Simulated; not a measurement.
Reactions of `CC(C)[O][Ga]([Br])[O][SiH3]`.

Program: an electronic-structure code. Geometries: PBE0-D4/def2-TZVP. ΔE: electronic, gas phase. CCSD(T)/CBS is the MP2 limit (def2-TZVPP, def2-QZVPP) plus CCSD(T) − MP2 in def2-TZVPP, frozen cores. This one scheme is used for every species, atoms too. Open shells (•) are unrestricted, without spin–orbit coupling. Spin–orbit coupling would lower the free atoms: a little for C, O, Si; clearly for Br, Ga. For Br, Ga outer-core shells are correlated without core-valence functions, so the limit isn't a true one: a few kJ/mol of doubt a bond, and 10 to 20 or more in all where bonds break to atoms. Scalar relativity is left out up to krypton. Each species was taken in one conformer, which may not be the lowest.

Task: Order these by ΔE at CCSD(T)/CBS, lowest first. (Best estimate.)
A. `CC(C)[O][Ga]([Br])[O][SiH3]` + `CCS` → `CC(C)CCS` + `[OH][Ga]([Br])[O][SiH3]`
B. `CC(C)[O][Ga]([Br])[O][SiH3]` + CH₃OH → `COC(C)C` + `[OH][Ga]([Br])[O][SiH3]`
C. `CC(C)[O][Ga]([Br])[O][SiH3]` → Br• + 3 C• + Ga• + 10 H• + 2 O• + Si•
D. `CC(C)[O][Ga]([Br])[O][SiH3]` → `[OH][Ga]([Br])[O][SiH3]` + `C=CC`
E. `CC(C)[O][Ga]([Br])[O][SiH3]` → `[SiH3][O][GaH][Br]` + `CC(C)=O`

Result: A (-32.3 kJ/mol), B (-10.1 kJ/mol), D (+70.1 kJ/mol), E (+123.6 kJ/mol), C (+6663.3 kJ/mol).

Largest T1 diagnostic: 0.013, for Ga•.

Wall times of runs on species here (6 to 18 atoms): PBE0-D4/def2-TZVPP single point (9 runs), 1.2 to 8.5 s each on 2 to 4 threads, plus one NVIDIA H100 GPU for 2 of the runs; CCSD(T)/def2-QZVPP single point, 87 s on 2 threads. They ran on various AMD EPYC, Arm Neoverse and Intel Xeon processors (where recorded). Some hosts and some GPUs were shared with other jobs. The program was a development build.
